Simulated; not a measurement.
Reactions of `[F][Al]1[CH2][O]1`.

Computed with an electronic-structure code on PBE0-D4/def2-TZVP structures; ΔE is electronic, products minus reactants. CBS: MP2 limit from def2 TZ/QZ plus the TZ coupled-cluster correction, frozen cores. This one scheme is used for every species, atoms too. No spin–orbit coupling; open shells (•) take unrestricted orbitals. Spin–orbit coupling would lower the free atoms: a little for Al, C, F, O. Each species was taken in one conformer, which may not be the lowest.

**Question.** Order these by ΔE at CCSD(T)/CBS, lowest first. (Best estimate.)
A. `[F][Al]1[CH2][O]1` → Al• + C• + F• + 2 H• + O•
B. `[F][Al]1[CH2][O]1` + SiH₄ → `[SiH3][Al]1[CH2][O]1` + H–F
C. `[F][Al]1[CH2][O]1` + `BN` → `N[BH][Al]1[CH2][O]1` + H–F
D. `[F][Al]1[CH2][O]1` + CH₃OH → `C[O][Al]1[CH2][O]1` + H–F
E. `[F][Al]1[CH2][O]1` + HCl → `[Cl][Al]1[CH2][O]1` + H–F
F. `[F][Al]1[CH2][O]1` + NH₃ → `[NH2][Al]1[CH2][O]1` + H–F

**Answer.** E (+3.1 kcal/mol), D (+10.6 kcal/mol), F (+19.9 kcal/mol), B (+35.5 kcal/mol), C (+42.6 kcal/mol), A (+547.6 kcal/mol).

Largest T1 diagnostic: 0.018, for Al•.

Wall times of runs on species here (2 to 10 atoms): PBE0-D4/def2-TZVP relaxation (12 runs), 0.65 s to 1.8 min each on 2 to 4 threads; PBE0-D4/def2-TZVP vibrational analysis (11 runs), 1.2 s to 3.8 min each on 2 threads. They ran on various AMD EPYC and Arm Neoverse processors (where recorded). Some hosts were shared, and the program was a development build.
